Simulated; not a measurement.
Species: Sc3+. Configuration: [Ar]. All-electron calculation, scalar-relativistic Kohn-Sham, OLYP, spin-unpolarised, spherical densities, finite nucleus; Fermi nuclear charge, rms radius 3.5459 fm. Program: a radial shooting solver on a logarithmic mesh with Libxc functionals.

Unscreened Slater integrals over Kohn-Sham orbitals (cm^-1). Empty in this configuration: 3d.

| integral | value |
|---|---|
| F0(3p,3p) | 175740 |
| F2(3p,3p) | 88905 |
| F0(3p,3s) | 181320 |
| G1(3p,3s) | 121050 |
| F0(3p,2p) | 238140 |
| F2(3p,2p) | 45692 |
| G0(3p,2p) | 18008 |
| G2(3p,2p) | 18574 |
| F0(3p,2s) | 234170 |
| G1(3p,2s) | 13825 |
| F0(3p,3d) | 159140 |
| F2(3p,3d) | 76449 |
| G1(3p,3d) | 95386 |
| G3(3p,3d) | 57866 |
| F0(3s,3s) | 187520 |
| F0(3s,2p) | 248680 |
| G1(3s,2p) | 20052 |
| F0(3s,2s) | 245500 |
| G0(3s,2s) | 16066 |
| F0(3s,3d) | 163680 |
| G2(3s,3d) | 72680 |
| F0(2p,2p) | 653580 |
| F2(2p,2p) | 306140 |
| F0(2p,2s) | 608760 |
| G1(2p,2s) | 355730 |
| F0(2p,3d) | 201890 |
| F2(2p,3d) | 34223 |
| G1(2p,3d) | 23332 |
| G3(2p,3d) | 13183 |
| F0(2s,2s) | 579400 |
| F0(2s,3d) | 201340 |
| G2(2s,3d) | 20581 |
| F0(3d,3d) | 146320 |
| F2(3d,3d) | 69183 |
| F4(3d,3d) | 43355 |

The calculation behind this took 0.06 s of wall time on one thread of Arm Neoverse V2. The host was shared with other jobs.
